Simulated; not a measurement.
The gradient vanishes at this geometry of CH5NSi.

```xyz
8

N      0.0186    -0.6164     0.0251
C      1.2581     0.1050     0.0814
Si    -1.5223    -0.1950    -0.1120
H      1.7886    -0.1417     1.0182
H      1.1795     1.2071     0.0188
H      1.9209    -0.2320    -0.7352
H     -2.1138     1.1844    -0.2267
H     -2.5300    -1.2853    -0.1321
```
Charge 0, spin multiplicity 1.

Question: A frequency calculation with PBE/def2-TZVP, restricted follows. What does it show?

Answer: Minimum. Vibrational wavenumbers (cm⁻¹): 160, 175, 382, 514, 646, 786, 947, 1079, 1099, 1290, 1390, 1432 (the lowest ones). Another start of this set ends 1.38 eV lower at this level (bonds 3 C–H, 1 C–Si, 2 H–N, 1 N–Si; Cs).
